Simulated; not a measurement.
Trial structure: [TeCl3]+ (intended: SMILES Cl[Te+](Cl)Cl), bond Te1-Cl4 stretched by 0.9 A.

```xyz
4

Te     0.2653     0.6472     0.5863
Cl     2.0704    -0.4275    -0.2986
Cl    -0.7368    -1.0799     1.6898
Cl    -1.5990     0.8601    -1.9775
```
Charge +1, spin multiplicity 1.

**Question.** What does the optimisation end at, by PBE0/def2-TZVP with def2 ECPs, restricted?

**Answer.** After 9 energy evaluations the energy has fallen by 54.3 kcal/mol and the intended bonds are there. Against the start: Newly counted as bonds: Te1–Cl4 (3.18 → 2.26 Å). The end point (C3v): minimum.

Final geometry:
```xyz
4

Te     0.1008     0.6995     0.3717
Cl     1.9293    -0.3552    -0.4267
Cl    -0.8345    -0.9967     1.5299
Cl    -1.1956     0.6523    -1.4749
```

Bonds are judged by distance (1.2 times the sum of covalent radii, 1.32 for bridging hydrogen, 1.5 where pieces are held stiffly; atoms across a flat four-ring of two O, N, S or halogen bridges, and doubly bridged s-block atoms, are not joined).
